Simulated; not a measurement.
# Ligand exchange: C3H7FMg + C3H7N → C3H9MgN + C3H5F

Species: C3H7FMg `C[CH](C)[Mg][F]`, singlet; C3H7N `NC1CC1`, singlet; C3H9MgN `C[CH](C)[Mg][NH2]`, singlet; C3H5F `FC1CC1`, singlet. The partners trade F for NH2: Mg–F and C–NH2 bonds give way to Mg–NH2 and C–F.

Shapes, held fixed at every level: PBE0-D4/def2-TZVP. Flexible molecules stand in one conformer, not always the lowest. Programs: an electronic-structure code. Electronic energies: no zero-point or thermal term.

Question: Estimate ΔE of this reaction.

Answer: The highest level, CCSD(T)/def2-TZVPP, gives ΔE = +145.4 kJ/mol; the levels span +142.3 to +172.0. The column of differences is taken from that level and isn't an error. No measured value is set beside it here. Outer-core shells of Mg are correlated in most correlated rows, in sets that cover them unevenly.

```tsv
level	kind	ΔE (kJ/mol)	less CCSD(T)/def2-TZVPP
PBE-D4/def2-TZVPP	GGA	+144.1	-1.3
r2SCAN-D4/def2-TZVPP	meta-GGA	+142.3	-3.1
wB97M-V/def2-TZVPP	range-separated hybrid	+144.1	-1.3
B2PLYP/def2-TZVPP	double hybrid	+146.8	+1.4
MP2/def2-SVP	perturbation theory	+172.0	+26.6
MP2/def2-TZVPP	perturbation theory	+154.7	+9.3
CCSD(T)/def2-SVP	coupled cluster or CI	+163.6	+18.2
CCSD(T)/def2-TZVPP	coupled cluster or CI	+145.4	0.0
```

Run times: 27 timed runs behind this (inputs of 9 to 14 atoms) needed 1.4 s to 4.7 min of wall time each (median 4.7 s), on 2 to 4 threads of various AMD EPYC and Arm Neoverse processors (where recorded). Some hosts were shared with other jobs. The program was a development build.
